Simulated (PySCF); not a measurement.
The aim was a calculation of C₃H₈, charge +1, doublet, geometry from GFN2-xTB (a state made from the parent by changing its charge; the spin is typed, not shown lowest) with MP2/STO-3G in PySCF.

Input for PySCF:
```python
from pyscf import gto, scf, mp

mol = gto.Mole()
mol.atom = '''
C     1.16119233    0.51045300   -0.28319118
C     0.10324296   -0.51099326   -0.05406700
C    -1.25563572   -0.04301253    0.33264996
H     2.03156328    0.08772002   -0.78312997
H     0.78175637    1.38804567   -0.81681340
H     1.53408150    0.93717338    0.66136221
H     0.48337960   -1.27056316    0.66551562
H     0.09002433   -0.61385184   -0.18494287
H    -1.87576720   -0.85882101    0.70154158
H    -1.22104897    0.78620005    1.04686524
H    -1.80188075    0.38827889   -0.52111921
'''
mol.basis = 'sto-3g'
mol.charge = 1
mol.spin = 1
mol.verbose = 4
mol.build()

mf = scf.UHF(mol)
mf.kernel()

pt = mp.MP2(mf)
pt.kernel()
print('E(MP2) = %.10f' % pt.e_tot)
mf.analyze()
```

Output, abridged:

```
PySCF version 2.14.0

[INPUT] verbose = 4
[INPUT] num. atoms = 11
[INPUT] num. electrons = 25
[INPUT] charge = 1
[INPUT] spin (= nelec alpha-beta = 2S) = 1
[INPUT] symmetry False subgroup None
[INPUT] Mole.unit = angstrom
[INPUT] Symbol           X                Y                Z      unit          X                Y                Z       unit  Magmom
[...]
nuclear repulsion = 100.786451578822
number of shells = 17
number of NR pGTOs = 69
number of NR cGTOs = 23
basis = sto-3g
ecp = {}

******** <class 'pyscf.scf.uhf.UHF'> ********
method = UHF
initial guess = minao
damping factor = 0
level_shift factor = 0
DIIS = <class 'pyscf.scf.diis.CDIIS'>
diis_start_cycle = 1
diis_space = 8
diis_damp = 0
SCF conv_tol = 1e-09
SCF conv_tol_grad = None
SCF max_cycles = 50
direct_scf = True
direct_scf_tol = 1e-13
number electrons alpha = 13  beta = 12
Set gradient conv threshold to 3.16228e-05
init E= -109.880497033634

cycle= 1 E= -106.671183308107  delta_E= 3.21  |g|= 0.218  |ddm|= 2.63
cycle= 2 E= -106.704839617964  delta_E= -0.0337  |g|= 0.0572  |ddm|= 0.352
cycle= 3 E= -106.70930159906  delta_E= -0.00446  |g|= 0.028  |ddm|= 0.109
cycle= 4 E= -106.711645211666  delta_E= -0.00234  |g|= 0.0187  |ddm|= 0.0799
cycle= 5 E= -106.713346477426  delta_E= -0.0017  |g|= 0.00808  |ddm|= 0.0973
cycle= 6 E= -106.71372584682  delta_E= -0.000379  |g|= 0.00373  |ddm|= 0.0521
cycle= 7 E= -106.713789866959  delta_E= -6.4e-05  |g|= 0.00231  |ddm|= 0.0182
cycle= 8 E= -106.713828141222  delta_E= -3.83e-05  |g|= 0.00117  |ddm|= 0.0179
cycle= 9 E= -106.713838856555  delta_E= -1.07e-05  |g|= 0.000534  |ddm|= 0.01
cycle= 10 E= -106.71384102013  delta_E= -2.16e-06  |g|= 0.000179  |ddm|= 0.00587
cycle= 11 E= -106.713841136188  delta_E= -1.16e-07  |g|= 8.06e-05  |ddm|= 0.00114
cycle= 12 E= -106.713841155382  delta_E= -1.92e-08  |g|= 3.04e-05  |ddm|= 0.000601
cycle= 13 E= -106.713841157758  delta_E= -2.38e-09  |g|= 9.18e-06  |ddm|= 0.000133
cycle= 14 E= -106.713841157971  delta_E= -2.13e-10  |g|= 3.32e-06  |ddm|= 3.75e-05
Extra cycle  E= -106.713841157992  delta_E= -2.16e-11  |g|= 2.3e-06  |ddm|= 6.56e-06
converged SCF energy = -106.713841157992  <S^2> = 0.7578637  2S+1 = 2.0078483

******** <class 'pyscf.mp.ump2.UMP2'> ********
nocc = (np.int64(13), np.int64(12)), nmo = (23, 23)
E(UMP2) = -106.867722060558  E_corr = -0.153880902565411
E(SCS-UMP2) = -106.881659439702  E_corr = -0.167818281709611
E_corr(same-spin) = -0.0194293861948638
E_corr(oppo-spin) = -0.134451516370547
[...]
E(MP2) = -106.8677220606
Total Energy =                        -106.713841157992334
[...]
[...]
To work with the spin densities directly, `use mulliken_meta_spin()` only printing them here.

 ** Mulliken spin pop alpha/beta on meta-lowdin orthogonal AOs **
 ** Mulliken Spin Density (per AO)  **
spin_pop of  0 C 1s        0.00000
spin_pop of  0 C 2s       -0.01244
spin_pop of  0 C 2px      -0.01890
spin_pop of  0 C 2py      -0.00425
spin_pop of  0 C 2pz       0.00649
spin_pop of  1 C 1s        0.00016
spin_pop of  1 C 2s        0.01730
spin_pop of  1 C 2px       0.03358
spin_pop of  1 C 2py       0.13448
spin_pop of  1 C 2pz       0.52827
spin_pop of  2 C 1s        0.00000
spin_pop of  2 C 2s       -0.01301
spin_pop of  2 C 2px      -0.03373
spin_pop of  2 C 2py      -0.00826
spin_pop of  2 C 2pz       0.03431
spin_pop of  3 H 1s        0.02120
spin_pop of  4 H 1s        0.00739
spin_pop of  5 H 1s        0.09715
spin_pop of  6 H 1s        0.01669
spin_pop of  7 H 1s        0.06594
spin_pop of  8 H 1s        0.00079
spin_pop of  9 H 1s        0.08545
spin_pop of  10 H 1s        0.04138
 ** Mulliken Spin Density (per atom)  **
spin density of  0 C =     -0.02909
spin density of  1 C =      0.71379
spin density of  2 C =     -0.02069
spin density of  3 H =      0.02120
spin density of  4 H =      0.00739
spin density of  5 H =      0.09715
spin density of  6 H =      0.01669
spin density of  7 H =      0.06594
spin density of  8 H =      0.00079
spin density of  9 H =      0.08545
spin density of  10 H =      0.04138
 ** Mulliken pop alpha/beta on meta-lowdin orthogonal AOs **
 ** Mulliken pop       alpha | beta **
[...]
In total            13.00000 | 12.00000
 ** Mulliken atomic charges   ( Nelec_alpha | Nelec_beta ) **
charge of  0C =      0.05108  (     2.95991      2.98901 )
charge of  1C =     -0.54474  (     3.62926      2.91548 )
charge of  2C =      0.05332  (     2.96299      2.98369 )
charge of  3H =      0.11949  (     0.45085      0.42965 )
charge of  4H =      0.10781  (     0.44979      0.44240 )
charge of  5H =      0.14165  (     0.47775      0.38060 )
charge of  6H =      0.35304  (     0.33183      0.31513 )
charge of  7H =      0.34183  (     0.36206      0.29611 )
charge of  8H =      0.10909  (     0.44585      0.44506 )
charge of  9H =      0.13925  (     0.47310      0.38765 )
charge of  10H =      0.12816  (     0.45661      0.41523 )

WARN: System has nonzero charge 1; the dipole moment is origin-dependent.
Location of origin: [0. 0. 0.]

Dipole moment(X, Y, Z, Debye):  0.46383, -0.14547,  1.48400
```

**Question.** Why isn't this the intended calculation, and what should change?

**Answer.** Atom 8 was placed far too close to atom 2. The run ends without an error, but with the wrong result: -106.86772 Eh against -116.65048 Eh for the correct input (9.78 Eh). Signs: nuclear repulsion 100.79 Eh in place of 83.11 Eh; MP2 correlation energy -0.1539 Eh in place of -0.1625 Eh. Mend: move it back to a bonding distance.
```diff
-H     0.09002433   -0.61385184   -0.18494287
+    H     0.01511879   -1.19671715   -0.92657277
```
